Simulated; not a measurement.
PBE against PBE0 for [W(O)F4]+. Each level is taken at its own relaxed geometries (where no basis is named, def2-TZVP with def2 ECPs; DFT functionals carry a dispersion term only where D3 is named).

The structure compared is the lowest at PBE0 among those that both levels reach and that pass the checks made (modes over 15 cm⁻¹, clear bonding, no singlet with degenerate open orbitals and, where defined, T1 under 0.022 for singlets or 0.03 for open shells and <S²> within 0.1 of the pure value). Its geometry at PBE0:

```xyz
6

W     -0.1019    -0.0056    -0.0438
O      1.5826     0.0853     0.6822
F     -0.6051     1.1926    -1.2676
F     -0.4402     1.0708     1.3652
F      0.7871    -1.0509    -1.2166
F     -1.2226    -1.2922     0.4807
```
Charge +1, spin multiplicity 2.

| quantity | PBE | r2SCAN | B3LYP (VWN5) | PBE0 | PBE − PBE0 |
|---|---|---|---|---|---|
| mean F–W bond of the doublet (Å) | 1.823 | 1.805 | 1.808 | 1.795 | +0.028 |
| mean O–W bond of the doublet (Å) | 1.835 | 1.839 | 1.847 | 1.837 | -0.002 |
| highest mode of the doublet (cm⁻¹) | 779 | 807 | 802 | 824 | -45 |
| harmonic zero-point energy of the doublet (kcal/mol) | 7.21 | 7.59 | 7.58 | 7.76 | -0.55 |

Open shells are unrestricted. Only some starts were tried; other isomers or loose complexes may lie lower. Multiplicity 4 is left out (unconverged or unlike at the two levels, or too high above the lowest end found). Modes are matched by rank, not by symmetry. The multiplicity alone is fixed; the levels may sit in different spatial states. 

PBE0 is itself an approximate functional, so these are differences between two approximations. Differences are taken before rounding.
Like structures have the same bonds, angles within 12° and torsions within 30°; open shells and d-metal species must also agree within 0.045 Å and 12 % in the top mode, and such a diatomic may not be both longer by over 0.015 Å and stiffer by over 3 % at one level, to screen out the grossest mismatches of electronic state.
Spin–orbit coupling is left out, which matters for heavy atoms.
Bonds are judged by distance (1.2 times the sum of covalent radii, 1.32 for bridging hydrogen, 1.5 where pieces are held stiffly; atoms across a flat four-ring of two O, N, S or halogen bridges, and doubly bridged s-block atoms, are not joined).
